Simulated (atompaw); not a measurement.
**Scattering properties, PAW (atompaw) potential for Pm**

- Element: promethium
- Generator: atompaw 4.2.0.5
- Type: PAW
- Functional: PBEsol
- Relativity: scalar-relativistic
- Frozen core: [Kr] 4d10
- Valence charge: 15
- Reference configuration: 4f5 5s2 5p6 5d0 6s0 6p0 (charge +2)
- Partial waves: 5s (bound): rc 1.60 bohr; 6s (bound, empty): rc 2.20 bohr; 5p (bound): rc 2.80 bohr; 6p (bound, empty): rc 3.00 bohr; 5d (bound, empty): rc 0.85 bohr; 5d channel at 0.05 Ry: rc 3.00 bohr; 4f (bound): rc 1.30 bohr; 4f channel at -0.4 Ry: rc 1.30 bohr
- Local potential: bessel scheme, radius 2.85 bohr
- Core correction: smooth core density matched at 1.70 bohr
- Augmentation charge: sinc compensation charge, radius 2.20 bohr; PAW radius 3.00 bohr; waves and projectors: custom polynom gramschmidtortho

The phase is arctan(r·u′/u) with u = r·R(r), unwrapped; energies in Ry, scanned from -6 to 5 Ry. A pole is an energy at which the radial function vanishes at the test radius. The pseudo phase is shifted by a multiple of π to meet the all-electron one at the reference energy, and phase errors are pseudo minus all-electron; the curves can meet again beyond the range given. Levels narrower than the energy grid can be missing from the lists of poles.

Problem. For each channel, where are the poles, and over which energies does the pseudopotential scatter like the atom?

Solution.

```tsv
channel	radius (bohr)	reference energy (Ry)	poles, all-electron	poles, pseudo	unbroken range about the reference energy with phases within 0.05 rad	phase error 1 Ry above the reference energy (rad)
s	3.02	-0.99	-3.99, 1.58	-3.99, 1.35	below 2.1	-0.009
p	3.02	-0.70	-2.46, 2.82	-2.46, 2.99	the whole range	+0.015
d	3.02	-1.00	-0.30, 5.00	-0.30, 2.84	below 1.4	-0.000
f	3.02	-1.12	-1.07, 2.34	-1.07, 2.52	below 3.3	+0.000
```

The 5d radius (0.85 bohr) lies inside the outermost node of the all-electron wave (0.86 bohr), which a nodeless pseudo-wave cannot match soundly.

Phases in the f channel:

```tsv
E (Ry)	all-electron	pseudo
-6.00	1.432	1.432
-5.76	1.429	1.429
-5.52	1.426	1.426
-5.28	1.422	1.422
-5.04	1.418	1.419
-4.80	1.414	1.415
-4.56	1.410	1.410
-4.32	1.405	1.405
-4.08	1.400	1.400
-3.84	1.394	1.395
-3.60	1.388	1.388
-3.36	1.381	1.381
-3.12	1.373	1.373
-2.88	1.364	1.364
-2.64	1.353	1.353
-2.40	1.341	1.341
-2.16	1.325	1.325
-1.92	1.305	1.305
-1.68	1.276	1.276
-1.44	1.223	1.224
-1.20	0.885	0.886
-0.96	-1.778	-1.778
-0.72	-1.885	-1.885
-0.48	-1.961	-1.961
-0.24	-2.057	-2.057
0.00	-2.206	-2.205
0.24	-2.483	-2.479
0.48	-3.031	-3.015
0.72	-3.736	-3.710
0.96	-4.169	-4.146
1.20	-4.385	-4.366
1.44	-4.507	-4.489
1.68	-4.585	-4.567
1.92	-4.641	-4.622
2.16	-4.684	-4.664
2.40	-4.721	-4.697
2.64	-4.753	-4.726
2.88	-4.785	-4.751
3.12	-4.817	-4.775
3.36	-4.853	-4.799
3.60	-4.897	-4.824
3.84	-4.954	-4.850
4.08	-5.038	-4.880
4.32	-5.181	-4.917
4.56	-5.476	-4.962
4.80	-6.154	-5.023
```

The atompaw run behind this took 6.5 s (wall time) on one thread (processor not recorded).
